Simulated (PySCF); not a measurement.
Excitations are Tamm–Dancoff values on a coarser integration grid. The basis has no diffuse functions, so Rydberg states are missing or too high.

Species: dipyranylidene `C1=CC(=C2C=COC=C2)C=CO1` (charge 0, multiplicity 1).

Predict the S1 oscillator strength, HOMO–LUMO gap, adiabatic ionisation energy (no zero-point term), hole reorganisation energy (four-point) and T1 excitation (TDA) from CAM-B3LYP-D3(BJ)/def2-SVP // B3LYP-D3(BJ)/def2-SVP (PySCF).


```
Quantity                                             Value
------------------------------------------------  --------
S1 oscillator strength                               0.001
HOMO–LUMO gap                                      5.89 eV
adiabatic ionisation energy (no zero-point term)   6.01 eV
hole reorganisation energy (four-point)           0.410 eV
T1 excitation (TDA)                                1.92 eV
```
